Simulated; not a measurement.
LaO (SMILES [O]=[La]), doublet, geometry from GFN2-xTB (such geometries of metal compounds can be far from the true shape) (core potentials on La); HF/def2-SVP.

Starting point, a job that works:

Input for the program:
Input:
```yaml
crystal:
  periodic: [false, false, false]
  atoms:
    - {symbol: La, position_ang: [-0.00000000, -0.00000000, -0.24883547]}
    - {symbol: O, position_ang: [0.00000000, 0.00000000, 1.77295270]}
basis:
  gaussian:
    orbitals: def2-SVP
hamiltonian:
  xc: hf
magnetization: {spin_polarized: true, initial_magnetization: 1}
```

It converges to -105.93444 Eh.

Edit:
Input:
```diff
   gaussian:
-    orbitals: def2-SVP
+  orbitals: def2-SVP
 hamiltonian:
```

Predict the outcome of the edited job.

The block under gaussian lost its indent. The program stops before any SCF cycle: `Error: YAML parse error: error: line 7 column 11: 'gaussian:' is empty; name the basis at 'orbitals', or remove the key`.

Edit:
```diff
   xc: hf
+total_charge: 1
 magnetization: {spin_polarized: true, initial_magnetization: 1}
```

What happens when this is run?

The charge was typed as 1. The program stops before any SCF cycle: `Error: a molecule whose nuclei and cores have a total charge of 19 cannot have a net charge of 1 together with 1 unpaired electrons`.

Edit:
```diff
 crystal:
-  periodic: [false, false, false]
+  periodic: [true, true, true]
   atoms:
```

Predict the outcome of the edited job.

periodic was left true beside a Gaussian basis. The program stops before any SCF cycle: `Error: YAML parse error: error: line 2 column 3: crystal: missing field 'lattice' (a structure is typed as 'lattice' and 'atoms', a molecule's as 'atoms' in Å alone, or read from a run's directory, 'checkpoint')`.

Edit:
Input:
```diff
   gaussian:
-    orbitals: def2-SVP
+    orbital: def2-SVP
 hamiltonian:
```

What happens when this is run?

A key is misspelt. The program stops before any SCF cycle: `Error: YAML parse error: error: line 8 column 5: unknown field 'orbital', expected one of orbitals, fitting, final_grid, nuclear_model, ghost_atoms, point_charges, symmetry_tolerance_ang, pivot_positions_ang, initial_orbitals, maximum_overlap, occupation`.
